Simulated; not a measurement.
Db3+, configuration [Rn] 5f13 6d1 7s2 (not the ground configuration). Calculated with a radial shooting solver on a logarithmic mesh with Libxc functionals: scalar-relativistic Kohn-Sham, PBEsol, spin-polarised, spherical densities, finite nucleus; open shells are filled with parallel spins first (spin-orbit coupling, left out, can overturn this in heavy ions); Fermi nuclear charge, rms radius 5.96 fm (estimated from 0.836 A^(1/3) + 0.57 fm).

Normalised radial functions P(r) = r R(r), r in bohr:

r	6d down	7s down
0.002613	0.0002	0.0667
0.00357	0.0005	0.0692
0.004838	0.0011	0.0662
0.00661	0.0024	0.0544
0.008958	0.0051	0.0316
0.01224	0.0109	-0.0046
0.01659	0.0221	-0.0482
0.02266	0.0432	-0.0880
0.03071	0.0773	-0.0983
0.04195	0.1262	-0.0542
0.05686	0.1743	0.0407
0.07768	0.1864	0.1301
0.1053	0.1107	0.1066
0.1438	-0.0691	-0.0598
0.1965	-0.2406	-0.1894
0.2663	-0.2034	-0.0552
0.3638	0.0982	0.2213
0.493	0.3721	0.1914
0.6735	0.2621	-0.2015
0.9128	-0.2041	-0.4000
1.247	-0.6707	-0.0579
1.69	-0.8172	0.4983
2.309	-0.6419	0.7611
3.129	-0.3423	0.5724
4.275	-0.1094	0.2303
5.794	-0.0193	0.0476
7.915	-0.0014	0.0038

6d down (empty): eigenvalue -31.496 eV, 3 radial nodes at r = 0.129, 0.334, 0.810 bohr, <r> = 1.94 bohr, 90 % of the charge inside 2.86 bohr. 7s down: eigenvalue -31.102 eV, 6 radial nodes at r = 0.0118, 0.0505, 0.131, 0.283, 0.582, 1.29 bohr, <r> = 2.53 bohr, 90 % of the charge inside 3.57 bohr.

Time and hardware: the calculation behind this took 0.38 s of wall time on one thread (processor not recorded).
